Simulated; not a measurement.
Results of a calculation; reference values are marked as such.
Q: Ionisation of the mendelevium ion Md+, [Rn] 5f13 7s1, to Md2+, [Rn] 5f13, under several functionals. Scalar-relativistic Kohn-Sham, spin-polarised, spherical densities, finite nucleus; open shells are filled with parallel spins first (spin-orbit coupling, left out, can overturn this in heavy ions); a radial shooting solver on a logarithmic mesh with Libxc functionals. The NIST Atomic Spectra Database gives 12.4 eV (semi-empirical). Rank these functionals by the error of their Delta-SCF ionisation energy: BP86; OLYP; RPBE; B86b exchange with PBE correlation; r2SCAN; LDA (Slater exchange, VWN5 correlation); MS2 meta-GGA; TASK exchange with Perdew-Wang LDA correlation.

A: From best to worst: OLYP 12.650 eV (+0.250); r2SCAN 12.652 eV (+0.252); RPBE 12.838 eV (+0.438); MS2 meta-GGA 12.849 eV (+0.449); B86b exchange with PBE correlation 12.975 eV (+0.575); BP86 13.018 eV (+0.618); TASK exchange with Perdew-Wang LDA correlation 11.745 eV (-0.655); LDA (Slater exchange, VWN5 correlation) 13.222 eV (+0.822). Open shells are spherical and high-spin; term and fine-structure splittings are not resolved. Spin-orbit splitting is averaged out at the scalar-relativistic level.

Timing: 16 timed runs behind this took 0.34 to 0.4 s of wall time each (median 0.37 s), on one thread (processor not recorded).
